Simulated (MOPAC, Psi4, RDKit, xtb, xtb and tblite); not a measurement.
Torsional profile of SMILES c1(-c2oc(-c3occc3)cc2)ccco1, singlet. Scanned: dihedral O3–C4–C5–O14; all other coordinates were relaxed at GFN2-xTB. Points at φ and −φ are mirror images.

Geometry of the scan point at 180° (Å):
```
23

C     -4.1110    -0.8201    -1.1216
C     -4.5554    -0.1555    -0.0194
O     -3.5254     0.3035     0.7113
C     -2.3913    -0.0682     0.0746
C     -1.1250     0.2936     0.6401
C     -0.8182     0.9941     1.7840
C      0.5843     1.0518     1.8466
C      1.0480     0.3828     0.7371
C      2.3848     0.1276     0.2876
C      2.8507    -0.5390    -0.8202
C      4.2590    -0.4773    -0.7494
C      4.5486     0.2162     0.3861
O      3.4242     0.5871     1.0213
O      0.0093    -0.0787     0.0025
C     -2.7016    -0.7673    -1.0671
H     -4.7097    -1.2876    -1.8761
H     -5.5422     0.0519     0.3438
H     -1.5206     1.4069     2.4782
H      1.1860     1.5182     2.5990
H      2.2532    -1.0056    -1.5754
H      4.9580    -0.8914    -1.4466
H      5.4794     0.5011     0.8348
H     -2.0039    -1.1820    -1.7644
```

GFN2-xTB (xtb and tblite); MMFF94 // GFN2-xTB (RDKit); PBE0/def2-SVP // GFN2-xTB (Psi4); PBE0-D3(BJ)/def2-SVP // GFN2-xTB (Psi4); PBE/def2-SVP // GFN2-xTB (Psi4); PBE-D3(BJ)/def2-SVP // GFN2-xTB (Psi4); UFF // GFN2-xTB (RDKit); AM1, restricted, heats of formation // GFN2-xTB (MOPAC); PM3, restricted, heats of formation // GFN2-xTB (MOPAC); GFN1-xTB // GFN2-xTB (xtb).

Least-squares fit of E(φ) = a0 + Σ (a_n cos nφ + b_n sin nφ), n = 1 to 4, to the 24 scan points, in kcal/mol above the lowest point of each profile (levels whose profile four harmonics don't fit are not listed):

```tsv
method	a0	a1	b1	a2	b2	a3	b3	a4	b4	rms of fit
GFN2-xTB	3.14	0.29	0.00	-2.87	0.00	0.10	0.00	0.13	0.00	0.01
MMFF94	4.01	0.86	0.00	-3.27	0.00	0.14	0.00	0.28	0.00	0.03
PBE0/def2-SVP	3.23	0.48	0.00	-2.51	0.00	0.40	0.00	0.18	0.00	0.03
PBE0-D3(BJ)/def2-SVP	3.26	0.47	0.00	-2.56	0.00	0.40	0.00	0.18	0.00	0.03
PBE/def2-SVP	3.45	0.49	0.00	-2.78	0.00	0.36	0.00	0.20	0.00	0.03
PBE-D3(BJ)/def2-SVP	3.49	0.47	0.00	-2.83	0.00	0.36	0.00	0.20	0.00	0.03
UFF	4.91	-0.97	0.00	-4.62	0.00	0.32	0.00	0.47	0.00	0.07
AM1	1.75	-0.15	0.00	-1.65	0.00	0.03	0.00	0.00	0.00	0.02
PM3	1.23	-0.11	0.00	-1.15	0.00	0.00	0.00	0.00	0.00	0.02
GFN1-xTB	4.18	0.86	0.00	-3.29	0.00	0.15	0.00	0.13	0.00	0.01
```
